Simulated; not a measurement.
C$_{2}$H$_{6}$BNOS, SMILES `CB(O)C(=N)S`. Charge 0, multiplicity 1.

```xyz
12

C     0.205   -0.601   -1.337
B     0.371    0.280   -0.053
O     1.365    1.192    0.084
C    -0.580    0.222    1.229
N    -0.409    0.940    2.263
S    -1.962   -0.881    1.277
H     0.966   -0.414   -2.099
H    -0.774   -0.434   -1.798
H     0.245   -1.666   -1.084
H     1.952    1.244   -0.674
H     0.410    1.535    2.131
H    -1.788   -1.417    0.061
```

List the harmonic frequencies (cm⁻¹, unscaled) at PBE0-D4/def2-TZVP. (Best estimate.)

The calculation gave: 15, 148, 202, 213, 335, 346, 356, 430, 541, 585, 635, 845, 856, 863, 925, 950, 999, 1224, 1309, 1344, 1389, 1450, 1476, 1656, 2738, 3037, 3104, 3119, 3471, 3885.

Is this a minimum?

Yes, all 30 modes are real.

Give the ideal-gas thermochemistry at 298.15 K and 1 bar (rigid rotor, harmonic oscillator; point group Cs, symmetry number 1).

Zero-point energy 230.0 kJ/mol; H(298) − E = 252.8 kJ/mol; entropy 369.4 J/(mol·K), of which translation 166.7, rotation 115.6, vibration 87.2; G(298) − E = 142.7 kJ/mol. Modes under 100 cm⁻¹ are hindered rotations or soft bends, so the harmonic entropy is rough.

And at 400, 500, 600, 800 and 1000 K?


```csv
T (K),H − E (kJ/mol),S (J/mol/K),G − E (kJ/mol)
400,266.3,408.1,103.0
500,281.6,442.3,60.5
600,298.8,473.5,14.7
800,336.9,528.3,-85.7
1000,379.0,575.2,-196.1
```

Wall-clock times of runs on this molecule (12 atoms): PBE0-D4/def2-TZVP relaxation, 28 s; PBE0-D4/def2-TZVP vibrational analysis, 3 min. They ran on 4 threads of AMD EPYC 7R43. The hosts were shared with other jobs. The program was a development build.
